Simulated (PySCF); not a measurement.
Which level of theory gave which numbers?

Compound: CBrF3.
SMILES: `FC(F)(F)Br`

The closed-shell ground state was solved 4 times with PySCF (density fitting, gas phase), always in the pcSseg-2 basis (207 functions), with these functionals: B97-2, KT3, PBE0 and wB97X-D. Isolated species at its PBE0-D3(BJ)/def2-TZVP geometry, gas phase. Relativistic effects, spin–orbit coupling among them, are left out although an element past zinc is present.

```json
{"row": "P", "total energy (Eh)": "-2912.5567", "HOMO (eV)": "-8.95", "LUMO (eV)": "-1.02", "dipole (D)": "0.38"}
{"row": "Q", "total energy (Eh)": "-2911.3599", "HOMO (eV)": "-9.23", "LUMO (eV)": "-0.94", "dipole (D)": "0.41"}
{"row": "R", "total energy (Eh)": "-2911.9483", "HOMO (eV)": "-11.11", "LUMO (eV)": "0.92", "dipole (D)": "0.43"}
{"row": "S", "total energy (Eh)": "-2925.2290", "HOMO (eV)": "-7.92", "LUMO (eV)": "-2.03", "dipole (D)": "0.33"}
```

Problem. Which functional belongs to which row?

Solution. P = B97-2, Q = PBE0, R = wB97X-D, S = KT3. By rising HOMO–LUMO gap: KT3 (GGA) 5.89 eV; B97-2 (global hybrid, 21 % exact exchange) 7.93 eV; PBE0 (global hybrid, 25 % exact exchange) 8.29 eV; wB97X-D (range-separated hybrid) 12.03 eV. Total energies of different functionals aren't bounds to one another; each is stationary for its own functional.

Note: wB97X-D ran without an empirical dispersion term, which enters the total energy and its gradient alone.

Wall times with 5 atoms in the input: B97-2/pcSseg-2 NMR shielding, 21 s; PBE0/pcSseg-2 NMR shielding, 24 s; wB97X-D/pcSseg-2 NMR shielding, 28 s; KT3/pcSseg-2 NMR shielding, 28 s. They ran on one thread of Intel Xeon Platinum 8259CL. This isn't a like-for-like benchmark. The hosts were shared, so the times are rough.
